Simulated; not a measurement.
As2+, configuration [Ar] 3d10 4s2 4p1. All-electron calculation, Dirac Kohn-Sham, SOGGA, spin-unpolarised, spherical densities, finite nucleus; open shells are shared between the two j in proportion to 2j + 1; Fermi nuclear charge, rms radius 4.0968 fm. Program: a radial shooting solver on a logarithmic mesh with Libxc functionals.

Radial electron density D(r) = 4 pi r^2 rho(r):

r (bohr)  D(r) (e/bohr)
0.001759          1.029
0.002032          1.337
0.002347          1.732
0.00271           2.236
0.00313           2.877
0.003615          3.685
0.004175          4.696
0.00486           6.029
0.005613          7.587
0.006482          9.475
0.007486          11.73
0.008645          14.37
0.009984          17.40
0.01153           20.80
0.01332           24.47
0.01538           28.28
0.01776           32.03
0.02051           35.46
0.02369           38.27
0.02736           40.14
0.0316            40.84
0.03649           40.30
0.04214           38.68
0.04906           36.31
0.05666           34.21
0.06543           33.12
0.07557           33.74
0.08727           36.32
0.1008            40.35
0.1164            44.58
0.1344            47.33
0.1552            47.12
0.1793            43.42
0.2071            37.16
0.2391            30.46
0.2762            25.77
0.3189            24.55
0.3683            26.43
0.4254            29.35
0.4952            30.80
0.5719            29.06
0.6605            24.46
0.7628            18.41
0.881             12.60
1.017             8.143
1.175             5.299
1.357             3.724
1.567             2.855
1.81              2.236
2.09              1.650
2.414             1.083
2.788            0.6132
3.22             0.2949
3.718            0.1189
4.294           0.03914
4.999          0.009406
5.773          0.001860
6.668         0.0002730

D(r) has 3 maxima, at r = 0.0318, 0.143, 0.491 bohr, and minima at 0.0670, 0.311 bohr, inside which lie 2.09, 10.99 electrons.

Cost: the run behind this needed 0.11 s on one thread (processor not recorded).
